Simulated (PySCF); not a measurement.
Calculated NMR data

PySCF calculation with GFN2-xTB geometry and GIAO PBE0/pcSseg-1 shieldings; single conformer, non-relativistic Hamiltonian, fast rotation and ring inversion assumed for equivalent nuclei, gas phase.

Shifts are taken against calculated references (same method and geometry level): ¹H (σ = 31.72 ppm), ¹³C (σ = 186.93 ppm) vs TMS. Splittings of carbon signals by F and P are missing where no couplings were computed. Where no couplings were computed, multiplicities follow the n + 1 count of equivalent neighbours, and m marks all less simple cases (inequivalent or close neighbours, rings, F or P nearby). Acid and N–H amide carbonyl carbons lie up to 10 ppm further downfield in solution (hydrogen bonding). Shifts are as computed. Against solution values, carbons near 30 ppm lie about +3 ppm off and those near 130 ppm about +5 ppm; carbons on Cl a further +6 ppm. Of 1211 compounds with measured shifts, 218 miss one by over three times the rms of a fit or turn the order of signals round; such compounds aren't used in these exercises. Carbons bonded to Cl come out too deshielded. OH and NH positions are gas-phase values without hydrogen bonding to other molecules.

Compound 1 (C6H4FNSi). ¹H NMR (400 MHz, computed): δ 7.41 (m, 1H), 5.07 (m, 1H), 5.03 (m, 1H), 2.79 (s, 1H). ¹³C{¹H} NMR (computed): δ 165.9, 147.5, 118.1, 92.5, 92.2, 83.2. Structure: `C#C[C@]1(F)[SiH2]C=C1C#N`.

Compound 2 (C6H7ClN2). ¹H NMR (400 MHz, computed): δ 7.37 (m, 1H), 7.36 (m, 1H), 6.22 (m, 1H), 5.67 (m, 1H), 5.50 (m, 1H), 4.82 (d, 2H). ¹³C{¹H} NMR (computed): δ 145.1, 140.7, 131.5, 124.3, 124.2, 60.3. Structure: `C=CCn1cc(Cl)cn1`.

Compound 3 (C6H8N2O). ¹H NMR (400 MHz, computed): δ 8.27 (d, 1H), 8.17 (d, 1H), 7.62 (d, 1H), 6.85 (m, 1H), 6.27 (m, 1H), 4.96 (br, 1H), 4.91 (m, 1H), 4.42 (m, 1H). ¹³C{¹H} NMR (computed): δ 160.1 (CH), 160.0 (CH2), 153.0 (CH), 142.5 (CH), 81.4 (CH), 56.0 (CH). Structure: SMILES C=N[C@@H]1C=C[C@H]1NC=O.

Time and hardware: 3 timed runs behind this (PBE0/pcSseg-1 NMR shielding; inputs of 13 to 17 atoms) needed 30 to 52 s of wall time each, on one thread of various Arm Neoverse and Intel Xeon processors. The hosts were shared with other jobs, which can slow a run.
